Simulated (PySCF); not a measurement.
Method used: delta-SCF UKS SCAN, pcX-2 on the ionised atom, pcseg-1 elsewhere, spin-free X2C (PySCF 2.14.0). Geometries: PBE0-D3(BJ)/def2-SVP; isolated species, one conformer each. Values against the vacuum level.

(1) Order these sites by rising C 1s binding energy.
A. C2 in `[CH3:1][CH2:2][CH2:3][CH:4]=[O:5]`
B. C1 in `[CH2:1]=[C:2]([CH3:3])[O:4][CH3:5]`
C. C6 in `[CH2:1]=[CH:2][CH2:3][c:4]1[cH:5][cH:6][cH:7][s:8]1`
D. C4 in `[O:1]=[S:2]1(=[O:3])[CH2:4][CH2:5][CH2:6][CH2:7]1`

(2) Order these sites by rising O 1s binding energy.
A. Oxygen in `CCCC=O`
B. Oxygen in `O=S1(=O)CCCC1`
C. Oxygen in `C=C(C)OC`

## Answers

(1) B (289.55 eV), C (290.20 eV), A (290.82 eV), D (291.44 eV).

From the lowest up, the atoms are bonded to: C (double bond) and 2 H (289.55); 2 C (aromatic in the SMILES) and H (290.20); 2 C and 2 H (290.82); S, C and 2 H (291.44).

(2) B (537.34 eV), A (538.15 eV), C (538.94 eV).

The highest is bonded to 2 C, the lowest to S (double bond); the range is 1.60 eV.

Time and hardware: 4 timed runs behind this (inputs of 13 to 16 atoms) needed 29 s to 2.1 min of wall time each, on one thread (processor not recorded).
